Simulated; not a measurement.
Program: an electronic-structure code.

Input file:

```yaml
crystal:
  periodic: [false, false, false]
  atoms:
    - { symbol: Al, position_ang: [0.074738, 0.043936, 0.002028] }
    - { symbol: Cl, position_ang: [-0.011483, -0.517389, 2.004363] }
    - { symbol: "N", position_ang: [1.568705, -0.01385, -0.900538] }
    - { symbol: H, position_ang: [2.459754, -0.315243, -0.522523] }
    - { symbol: H, position_ang: [1.665271, 0.248927, -1.875143] }
    - { symbol: F, position_ang: [-1.314386, 0.55362, -0.733187] }
basis:
  gaussian: { orbitals: def2-SVP }
hamiltonian:
  xc: cam_b3lyp
  dispersion: d4
md:
  timestep: 2.5
  n_steps: 25
  ensemble: berendsen
  temperature: 700.0
  initial_velocities: maxwell_boltzmann
  seed: 291596
```

Launched with:

```bash
$ dft run input.yaml --threads 2 --pin off --max-ram 3072MiB --backend cpu --events-out ev --progress --plain --runs-dir out
```

Question: What does the program answer?

Answer: The program refused the input.

```
Error: YAML parse error: error: line 18 column 13: unknown variant `berendsen`, expected one of nve, nve_milne, nvt_langevin, nvt_nose_hoover, npt_langevin
  --> <input>:18:13
   |
16 |   timestep: 2.5
17 |   n_steps: 25
18 |   ensemble: berendsen
   |             ^ unknown variant `berendsen`, expected one of nve, nve_milne, nvt_langevin, nvt_nose_hoover, npt_langevin
19 |   temperature: 700.0
20 |   initial_velocities: maxwell_boltzmann
```

The CAM-B3LYP-D4/def2-SVP dynamics run behind this (6 atoms in its input) lasted 0.05 s of wall time on 2 threads of AMD EPYC 7R43 (Zen 3). The host was shared, so the time is rough. The program was a development build.
